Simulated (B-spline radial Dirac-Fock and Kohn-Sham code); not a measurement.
**Energy-loss ionisation edge M5 of Cn**

System: the Cn atom in the configuration [Rn] 5f14 6d10 7s2 (predicted ground configuration). These are calculated numbers from a radial atomic solver; the model is the first Born approximation with generalised oscillator strengths from a Dirac-Hartree-Slater potential (longitudinal and transverse terms; continuum final states only, so no white lines or fine structure). The edge is taken at 6176.3 eV (orbital energy of the model).

Edge shape dσ/dE in barn per eV:

```
E − edge (eV)  60 kV, 50 mrad  80 kV, 5 mrad  120 kV, 10 mrad
            1         0.00503       8.66e-05         0.000518
            3         0.00659       0.000114         0.000684
            6          0.0112       0.000199          0.00121
           10          0.0243       0.000447          0.00274
           15          0.0541        0.00102          0.00627
           20          0.0874        0.00165           0.0102
           30           0.119        0.00226           0.0140
           40           0.127        0.00240           0.0149
           50           0.132        0.00249           0.0154
           65           0.137        0.00259           0.0160
           80           0.140        0.00262           0.0162
          100           0.140        0.00260           0.0161
          125           0.137        0.00255           0.0158
          150           0.135        0.00251           0.0155
          200           0.130        0.00240           0.0149
          250           0.125        0.00230           0.0142
          300           0.121        0.00221           0.0137
```

For the first setting the maximum lies 80 eV above the edge, a delayed edge: the centrifugal barrier keeps slow electrons of high angular momentum away from the core. The intensity 300 eV above the edge is 86 % of the maximum.
